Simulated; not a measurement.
Reactions of `Cc1cc(C)on1`.

Gas-phase electronic energies from the program, PBE0-D4/def2-TZVP geometries. CCSD(T)/CBS adds triple-zeta CCSD(T) − MP2 to the extrapolated MP2 energy (def2 sets, frozen cores). For Mg outer-core shells are correlated without core-valence functions, which leaves a few kJ/mol of doubt a bond. One conformer a species, not always the lowest.

Question: Order these by ΔE at CCSD(T)/CBS, lowest first. (Best estimate.)
A. `Cc1cc(C)on1` + `[MgH][Cl]` → `[CH3][Mg][Cl]` + `Cc1ccon1`
B. `Cc1cc(C)on1` + `F[C]1(S)[NH][AlH]1` → `CS[C]1(F)[NH][AlH]1` + `Cc1ccon1`
C. `Cc1cc(C)on1` + `CCB(O)O` → `CCB(O)OC` + `Cc1ccno1`

Answer: A (-3.1 kcal/mol), B (+6.0 kcal/mol), C (+18.2 kcal/mol).

Largest T1 diagnostic: 0.015, for `Cc1ccon1`.

Wall-clock times of runs on species here: PBE0-D4/def2-TZVP vibrational analysis (8 runs), 3.8 s to 5.2 min each. They ran on 2 to 4 threads of various AMD EPYC, Arm Neoverse and Intel Xeon processors (where recorded), plus one NVIDIA H100 GPU for one of the runs. Some shared hosts and GPUs; development build.
